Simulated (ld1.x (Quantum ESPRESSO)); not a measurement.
**Plane-wave convergence, TM potential for Bk**

```json
{
  "Element": "Bk",
  "Generator": "ld1.x (Quantum ESPRESSO) 7.5",
  "Type": "norm-conserving Troullier–Martins (Kleinman–Bylander form)",
  "Functional": "PBE",
  "Relativity": "scalar-relativistic",
  "Frozen core": "[Xe] 4f14 5d10",
  "Valence charge": "19",
  "Reference configuration": "5f9 6s2 6p6 6d0 7s2 7p0",
  "Partial waves": "6p (bound): rc 2.50 bohr; 6d (bound, empty): rc 4.00 bohr; 5f (bound): rc 0.95 bohr; 6s (bound): rc 1.45 bohr",
  "Local potential": "the s channel",
  "Core correction": "none"
}
```

Occupied shells without a wave of their own: 7s. They enter only through the test configuration that unscreens the potential.

The pseudo-atom Hamiltonian at the reference potential is diagonalised in spherical Bessel functions j_l(qr) that vanish at 20 bohr, with q² up to the cutoff. All-electron valence levels (Ry): 6p -1.7445, 7p -0.0656, 6d -0.0659, 5f -0.2629, 6s -4.0024, 7s -0.2894.

Problem. How do the lowest levels (Ry) of each channel move with the cutoff, and are there ghosts?

Solution.

```json
{"cutoff (Ry)": "8", "p #1": "-1.7130", "p #2": "-0.0638", "p #3": "0.0566", "d #1": "-0.0619", "f #1": "0.0972", "s #1": "-3.1500", "s #2": "-0.2099", "s #3": "0.0148", "Σ f·Δε (mRy)": "5301.1"}
{"cutoff (Ry)": "18", "p #1": "-1.7430", "p #2": "-0.0668", "p #3": "0.0552", "d #1": "-0.0659", "f #1": "0.0972", "s #1": "-3.8565", "s #2": "-0.2747", "s #3": "0.0040", "Σ f·Δε (mRy)": "3578.3"}
{"cutoff (Ry)": "35", "p #1": "-1.7445", "p #2": "-0.0671", "p #3": "0.0551", "d #1": "-0.0659", "f #1": "0.0972", "s #1": "-3.9505", "s #2": "-0.2895", "s #3": "0.0017", "Σ f·Δε (mRy)": "3351.6"}
{"cutoff (Ry)": "55", "p #1": "-1.7445", "p #2": "-0.0671", "p #3": "0.0551", "d #1": "-0.0659", "f #1": "0.0972", "s #1": "-3.9931", "s #2": "-0.2929", "s #3": "0.0012", "Σ f·Δε (mRy)": "3259.2"}
{"cutoff (Ry)": "80", "p #1": "-1.7445", "p #2": "-0.0671", "p #3": "0.0551", "d #1": "-0.0659", "f #1": "0.0964", "s #1": "-4.0004", "s #2": "-0.2939", "s #3": "0.0010", "Σ f·Δε (mRy)": "3236.2"}
{"cutoff (Ry)": "120", "p #1": "-1.7445", "p #2": "-0.0671", "p #3": "0.0551", "d #1": "-0.0659", "f #1": "-0.1818", "s #1": "-4.0024", "s #2": "-0.2941", "s #3": "0.0010", "Σ f·Δε (mRy)": "727.3"}
{"cutoff (Ry)": "200", "p #1": "-1.7445", "p #2": "-0.0671", "p #3": "0.0551", "d #1": "-0.0659", "f #1": "-0.2613", "s #1": "-4.0026", "s #2": "-0.2941", "s #3": "0.0010", "Σ f·Δε (mRy)": "11.5"}
{"cutoff (Ry)": "350", "p #1": "-1.7445", "p #2": "-0.0671", "p #3": "0.0551", "d #1": "-0.0659", "f #1": "-0.2626", "s #1": "-4.0026", "s #2": "-0.2941", "s #3": "0.0010", "Σ f·Δε (mRy)": "0.2"}
{"cutoff (Ry)": "400", "p #1": "-1.7445", "p #2": "-0.0671", "p #3": "0.0551", "d #1": "-0.0659", "f #1": "-0.2626", "s #1": "-4.0026", "s #2": "-0.2941", "s #3": "0.0010", "Σ f·Δε (mRy)": "0.0"}
```

Result: no extra level below or beside the all-electron valence levels (p, d, f, s tested); 10 mRy is reached at 230 Ry and 1 mRy at 260 Ry.

The run behind this took 2.9 s on one thread (processor not recorded).
